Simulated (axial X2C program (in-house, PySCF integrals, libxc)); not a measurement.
# How the levels of PaNC⁺ (f1 s1 d(πδ)1 orbitals) move with the bond length

Calculated with an axial X2C code built on PySCF integrals: two-component X2C with atomic mean-field Coulomb and Gaunt terms, basis Pa dyall-v3z, N dyall-v3z, C dyall-v3z (cores contracted in-house). Orbitals come from Hartree–Fock averaged over the configuration Pa f1 s1 d(πδ)1; CI then distributes these electrons over the f, s, d(πδ) shells of Pa.

At Pa–N–C held linear, bonds 2.181 and 1.170 Å (the second held):

```tsv
Ω	energy (cm⁻¹)	g∥	configuration
7/2	0	4.37	97% f1 s1 d(πδ)1
9/2	1899	8.39	96% f1 s1 d(πδ)1
5/2	2143	2.67	85% f1 s1 d(πδ)1 + 7% f1 s2
1/2	2227	1.21	91% f1 s1 d(πδ)1 + 7% f1 d(πδ)2
3/2	2680	2.98	85% f1 s1 d(πδ)1 + 11% f1 d(πδ)2
1/2	3068	0.44	89% f1 s1 d(πδ)1 + 8% f1 d(πδ)2
3/2	3243	1.70	79% f1 s1 d(πδ)1 + 11% f1 d(πδ)2
5/2	3393	4.59	63% f1 s1 d(πδ)1 + 24% f1 d(πδ)2
7/2	3443	6.35	86% f1 s1 d(πδ)1 + 11% f1 d(πδ)2
9/2	4675	7.01	79% f1 d(πδ)2 + 17% f1 s1 d(πδ)1
11/2	4737	12.16	95% f1 s1 d(πδ)1
9/2	4982	9.51	74% f1 s1 d(πδ)1 + 22% f1 d(πδ)2
3/2	5034	1.96	44% f1 s1 d(πδ)1 + 30% f1 s2
1/2	5239	1.06	61% f1 s1 d(πδ)1 + 12% f2 s1
```

g∥ is the magnitude of 2⟨Lz + ge Sz⟩ for the +Ω component. The lowest 14 levels at most are listed.

At Pa–N–C held linear, bonds 2.454 and 1.170 Å (the second held):

```
  Ω  energy (cm⁻¹)    g∥                     configuration
7/2              0  4.54                  93% f1 s1 d(πδ)1
9/2           1870  8.09  81% f1 s1 d(πδ)1 + 15% f1 d(πδ)2
5/2           2022  3.32  63% f1 s1 d(πδ)1 + 21% f1 d(πδ)2
1/2           2129  1.07  84% f1 s1 d(πδ)1 + 13% f1 d(πδ)2
3/2           2308  2.98  69% f1 s1 d(πδ)1 + 25% f1 d(πδ)2
9/2           2847  6.76  81% f1 d(πδ)2 + 13% f1 s1 d(πδ)1
5/2           2920  3.63  64% f1 s1 d(πδ)1 + 31% f1 d(πδ)2
1/2           3076  0.51  83% f1 s1 d(πδ)1 + 12% f1 d(πδ)2
3/2           3111  1.55  76% f1 s1 d(πδ)1 + 15% f1 d(πδ)2
7/2           3260  5.86  64% f1 s1 d(πδ)1 + 33% f1 d(πδ)2
7/2           4252  5.30  62% f1 d(πδ)2 + 26% f1 s1 d(πδ)1
5/2           4518  3.63  47% f1 s1 d(πδ)1 + 31% f1 d(πδ)2
1/2           4584  1.12      62% f1 s1 d(πδ)1 + 21% f2 s1
3/2           4715  1.96  57% f1 s1 d(πδ)1 + 22% f1 d(πδ)2
```

The lowest level lies 3887 cm⁻¹ above the lowest at the first distance.

Q: How does the gap from the lowest to the fifth level change between the two distances?

A: From 2680 to 2308 cm⁻¹, a factor of 0.86.

Dynamic correlation is missing, so gaps between terms are too wide and other configurations may lie lower; the lowest level listed is that of this model, not necessarily the ground state. At most 4 roots were kept for each Ω > 0 (twice that for Ω = 0) within 2.2 eV of the lowest, so higher up levels can be missing between those listed; levels with Ω > 0 are doubly degenerate and listed once, Ω = 0 levels singly. Some active spinors are only partly of the character that their shell is named for, so the shell names and counts are nominal. The molecule was held linear; bending was not examined.

Timing: of two timed runs behind this (inputs of 3 atoms), the shorter took 5.6 s of wall time and the longer 7.9 s, on one thread of AMD EPYC 9R45 (Zen 5). The hosts were shared, so the times are rough.
